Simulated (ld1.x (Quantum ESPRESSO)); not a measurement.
Values are calculated unless marked as measured or tabulated.
**Hardness and transferability of assorted potentials**

Generated with ld1.x 7.5 (TM, RRKJ, ultrasoft, PAW), atompaw 4.2 or ONCVPSP 4.0.1. The cutoff is in Ry: for ld1.x and atompaw files where the sum of valence levels is converged to 10 mRy in a Bessel basis, for ONCV files where the hardest occupied wave has 1 mHa per electron of residual kinetic energy. The error is the largest all-electron minus pseudo excitation energy over each file’s own four to seven test configurations (ionisations up to +4, promotions, holes and added fractions of an electron), all of which were solved. The labels leave out finer settings (local radius, basis sizes, second energies), which also bear on the numbers. Spin-polarised tests are not counted. The rows are a selection from randomly drawn settings: files with unsolved tests, undetermined cutoffs or missed reference levels are left out.

| element | potential | cutoff (Ry) | largest error (meV) | bound ghosts |
| --- | --- | --- | --- | --- |
| B | RRKJ, PBE, scalar-relativistic, rc 1.20/2.90/3.05 (spd), local s, core correction no, reference 2s2 2p1 | 21 | +303 | none |
| Si | TM, LDA (PZ), scalar-relativistic, rc 1.40/1.95 (sp), local s, core correction yes, reference 3s2 3p2 | 35 | +66 | none |
| Mn | TM semilocal, LDA (PZ), non-relativistic, rc 2.64/2.30/1.40 (spd), local p, core correction yes, reference 3d5 4s2 4p0 | 110 | -260 | none |
| Zr | TM semilocal, PBE, scalar-relativistic, rc 2.70/2.80/2.55 (spd), local p, core correction yes, reference 4d2 5s0 5p0 | 25 | -215 | none |
| Lu | TM, PBE, fully relativistic, rc 3.35/3.50/2.45 (spd), local smoothed, core correction no, reference 5d1 6s2 6p0 | 18 | +185 | none |
| Pt | TM, PBE, scalar-relativistic, rc 1.00/1.05/1.90 (spd), local s, core correction yes, reference 5s2 5p6 5d9 6s0 6p0 | 160 | +257 | none |
| Ra | TM, PBE, scalar-relativistic, rc 4.20/4.15/3.80 (spd), local smoothed, core correction yes, reference 6d0 7s2 7p0 | 6 | -24 | none |

**Question.** Fill in the row for Pb: TM, BLYP, scalar-relativistic, rc 1.55/2.40/2.60 (spd), local s, core correction yes, reference 6s2 6p0.

**Answer.** cutoff 50 Ry, largest error -191 meV, bound ghosts: none.

**Question.** Fill in the row for Ga: TM, LDA (PZ), non-relativistic, rc 2.05/2.10 (sp), local p, core correction yes, reference 4s2 4p1.

**Answer.** cutoff 15 Ry, largest error -166 meV, bound ghosts: none.

Timing: 9 timed runs behind this took 0.72 to 2.5 s of wall time each (median 1.1 s), on one thread (processor not recorded).
